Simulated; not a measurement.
Results at the PBE0-D4/def2-TZVP geometry: HOMO energy (B3LYP/def2-TZVPP) -7.88 eV; HOMO energy (PBE0/def2-TZVPP) -8.13 eV; HOMO–LUMO gap (ωB97M-V/def2-TZVPP) 10.97 eV.

Task: Which molecule gave them?
A. `NB[Se][SiH3]`
B. `F[Si]1(Cl)[O][AlH]1`
C. `O=C[SiH2][SiH2]F`
D. `[AlH2][NH][AlH2]`

Result: D. The others give `NB[Se][SiH3]`: -6.69, -6.93, 10.82; `O=C[SiH2][SiH2]F`: -7.11, -7.32, 10.05; `F[Si]1(Cl)[O][AlH]1`: -6.76, -6.93, 8.68.

B3LYP here is the variant with VWN-RPA as its local correlation; programs differ in this.

Wall times of runs on species here: PBE0-D4/def2-TZVP vibrational analysis (2 runs), 60 to 84 s each. They ran on 2 threads of Intel Xeon Platinum 8488C or Intel Xeon at 2.8 GHz. Shared hosts; development build.
